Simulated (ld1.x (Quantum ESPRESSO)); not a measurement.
# U (Z = 92), ultrasoft: configuration errors across variants

```
Element                 : uranium (U)
Generator               : ld1.x (Quantum ESPRESSO) 7.5
Type                    : ultrasoft
Functional              : LDA (PZ)
Relativity              : scalar-relativistic
Frozen core             : [Xe] 4f14 5d10
Valence charge          : 14
Reference configuration : 5f3 6s2 6p6 6d1 7s1 7p0 (charge +1)
Partial waves           : 6s (bound): rcut 2.20, rcutus 2.50 bohr; 7s (bound): rcut 2.20, rcutus 2.50 bohr; 6p (bound): rcut 2.80, rcutus 3.05 bohr; 7p (bound, empty): rcut 2.80, rcutus 3.05 bohr; 6d (bound): rcut 2.85, rcutus 3.40 bohr; 6d channel at 3.3 Ry: rcut 2.85, rcutus 3.40 bohr; 5f (bound): rcut 1.75, rcutus 1.90 bohr; 5f channel at 1.1 Ry: rcut 1.75, rcutus 1.90 bohr
Local potential         : all-electron potential smoothed inside 1.90 bohr (lloc = -1)
Core correction         : Bessel-smoothed model core inside 1.75 bohr
Augmentation charge     : PSQ, radius 1.25 bohr
```

All-electron excitation energies from the reference (eV): (1) 5f3 6s2 6p6 6d1 7s2 7p0 -6.931; (2) 5f3 6s2 6p6 6d1 7s0 7p0 12.346; (3) 5f3 6s2 6p6 6d0 7s0 7p0 30.708; (4) 5f3 6s2 6p6 6d1 7s0 7p2 -0.131; (5) 5f3 6s2 6p6 6d1 7s0 7p1 4.120.

The overlap operator is not positive definite (basis up to 400 Ry) in “base”, “waves 5f (bound): rcut 1.62, rcutus 1.72 bohr; 5f channel at 1.1 Ry: rcut 1.62, rcutus 1.72 bohr”, “wave 5f channel at 1.1 Ry: rcut 1.75, rcutus 1.90 bohr becomes 5f channel at 3.31 Ry: rcut 1.75, rcutus 1.90 bohr”, “waves 6d (bound): rcut 2.85, rcutus 4.94 bohr; 6d channel at 3.3 Ry: rcut 2.85, rcutus 4.94 bohr”, “core correction Bessel-smoothed model core inside 1.74 bohr”, “waves 6s (bound): rcut 1.74, rcutus 1.84 bohr; 7s (bound): rcut 1.74, rcutus 1.84 bohr”. Such files are unfit for use, however small their errors in these radial tests.

6 further variants failed, have other tests or too few solved ones, and are left out.

A true bound ghost makes a file unfit for plane-wave use even where its test errors are small: the radial tests pick states by their node count and pass the ghost by.

Errors AE − PS in meV (a dash: test not solved or not reliable):

```tsv
change	(1)	(2)	(3)	(4)	(5)	bound ghosts
base	+4.2	-4.8	-0.8	+1.0	-0.9	not determined (overlap not positive)
waves 5f (bound): rcut 1.62, rcutus 1.72 bohr; 5f channel at 1.1 Ry: rcut 1.62, rcutus 1.72 bohr	+4.1	-4.8	-0.5	+0.9	-0.9	not determined (overlap not positive)
wave 5f channel at 1.1 Ry: rcut 1.75, rcutus 1.90 bohr becomes 5f channel at 3.31 Ry: rcut 1.75, rcutus 1.90 bohr	+4.1	-4.8	-1.0	+0.9	-0.9	not determined (overlap not positive)
waves 6d (bound): rcut 2.85, rcutus 4.94 bohr; 6d channel at 3.3 Ry: rcut 2.85, rcutus 4.94 bohr	–	–	–	–	–	d (p not tested, overlap not positive)
core correction Bessel-smoothed model core inside 1.74 bohr	+4.2	-4.8	-0.8	+1.0	-0.9	not determined (overlap not positive)
waves 6s (bound): rcut 1.74, rcutus 1.84 bohr; 7s (bound): rcut 1.74, rcutus 1.84 bohr	+4.1	-4.7	-1.2	+0.9	-0.9	not determined (overlap not positive)
```

Task: Give the same row for: local potential all-electron potential smoothed inside 2.25 bohr (lloc = -2).

Result: +4.4, -5.3, -11, +0.8, -1.3; bound ghosts: none.

Cost: 7 timed runs behind this took 3.2 to 4.6 s of wall time each (median 4.4 s), on one thread (processor not recorded).
